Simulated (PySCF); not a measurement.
A species of formula C6H9FO2Si has this rotational fingerprint, computed with PBE0/pcSseg-1 in PySCF (dipole) on a GFN2-xTB geometry, gas phase:

* Rotational constants: A = 2915, B = 459.1, C = 416.0 MHz
* Dipole components: |μa| = 0.18 D, |μb| = 1.98 D, |μc| = 0.13 D
* Inertial defect: -59.34 u·Å²
* κ: -0.97

**Question.** Which candidate fits, each taken in the one conformer that was computed?
A. `[CH3:1][CH2:2][Si@H:3]([F:4])[C:5]1=[CH:6][CH2:7][O:8][C:9]1=[O:10]` with C1–C2–Si3–F4 -61°, C2–Si3–C5–C6 119°
B. `[CH3:1][CH2:2][C@@H:3]1[CH:4]=[C:5]([SiH2:6][F:7])[C:8](=[O:9])[O:10]1` with C1–C2–C3–C4 54°, C4–C5–Si6–F7 -1°
C. `[CH2:1]=[CH:2][CH2:3][C:4]1=[C:5]([O:6][SiH2:7][OH:8])[C@H:9]1[F:10]` with C1–C2–C3–C4 -114°, C2–C3–C4–C5 -123°, C4–C5–O6–Si7 172°, C5–O6–Si7–O8 176°, O6–Si7–O8–H 35°
D. `[CH3:1][O:2][Si@@H:3]1[CH2:4][C:5]([C:6]([CH3:7])=[O:8])=[C:9]1[F:10]` with C1–O2–Si3–C4 175°, C4–C5–C6–C7 -175°

**Answer.** C. It is C=CCC1=C(O[SiH2]O)[C@H]1F, a near-prolate asymmetric top, point group C1. The candidates at the same level (rigid rotor, commonest isotopes):

| SMILES | A (MHz) | B (MHz) | C (MHz) | μa (D) | μb (D) | μc (D) | Δ (u·Å²) | point group | rotor |
| --- | --- | --- | --- | --- | --- | --- | --- | --- | --- |
| C=CCC1=C(O[SiH2]O)[C@H]1F | 2915 | 459.1 | 416.0 | 0.18 | 1.98 | 0.13 | -59.34 | C1 | near-prolate asymmetric top |
| CC[C@@H]1C=C([SiH2]F)C(=O)O1 | 1771 | 762.1 | 619.0 | 1.52 | 3.33 | 1.02 | -132.00 | C1 | asymmetric top |
| CC[Si@H](F)C1=CCOC1=O | 2078 | 707.1 | 570.2 | 0.49 | 2.95 | 1.31 | -71.53 | C1 | asymmetric top |
| CO[Si@@H]1CC(C(C)=O)=C1F | 2304 | 633.7 | 534.8 | 3.86 | 1.80 | 0.41 | -71.79 | C1 | asymmetric top |

`CC[Si@H](F)C1=CCOC1=O` has B 54 % too high; `CO[Si@@H]1CC(C(C)=O)=C1F` has B 38 % too high; `CC[C@@H]1C=C([SiH2]F)C(=O)O1` has B 66 % too high. No structure here is proved a minimum.

Time and hardware: 4 timed runs behind this (PBE0/pcSseg-1 NMR shielding; inputs of 19 atoms) took 38 s to 1.7 min of wall time each, on one thread of various Arm Neoverse and Intel Xeon processors. The hosts were shared with other jobs, which can slow a run.
